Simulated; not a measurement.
Values are calculated unless marked as measured or tabulated.
All-electron atom: the iodine ion I40+ in [Ne] 3s2 3p1. Code: a radial shooting solver on a logarithmic mesh with Libxc functionals. Model: Dirac Kohn-Sham, PW91, spin-unpolarised, spherical densities, finite nucleus; open shells fill j = l - 1/2 first; Fermi nuclear charge, rms radius 4.75 fm.

Unscreened Slater integrals over Kohn-Sham orbitals (cm^-1). Large and small components are both included. Empty in this configuration: 3p3/2.

integral,value
"F0(3p1/2,3p1/2)",747210
"F0(3p1/2,3s1/2)",724920
"G1(3p1/2,3s1/2)",457790
"F0(3p1/2,2p3/2)",981900
"G2(3p1/2,2p3/2)",108480
"F0(3p1/2,2p1/2)",992870
"G0(3p1/2,2p1/2)",106350
"F0(3p1/2,3p3/2)",735550
"G2(3p1/2,3p3/2)",364820
"F0(3s1/2,3s1/2)",707070
"F0(3s1/2,2p3/2)",924850
"G1(3s1/2,2p3/2)",95791
"F0(3s1/2,2p1/2)",933280
"G1(3s1/2,2p1/2)",97144
"F0(3s1/2,3p3/2)",714750
"G1(3s1/2,3p3/2)",460720
"F0(2p3/2,2p3/2)",1955400
"F2(2p3/2,2p3/2)",932990
"F0(2p3/2,2p1/2)",2008700
"G2(2p3/2,2p1/2)",924400
"F0(2p3/2,3p3/2)",957060
"F2(2p3/2,3p3/2)",249650
"G0(2p3/2,3p3/2)",99504
"G2(2p3/2,3p3/2)",109840
"F0(2p1/2,2p1/2)",2067900
"F0(2p1/2,3p3/2)",967250
"G2(2p1/2,3p3/2)",108080
"F0(3p3/2,3p3/2)",724660
"F2(3p3/2,3p3/2)",362930

Run time: the calculation behind this needed 0.08 s on one thread of Arm Neoverse N1. The host was shared with other jobs, which can slow a run.
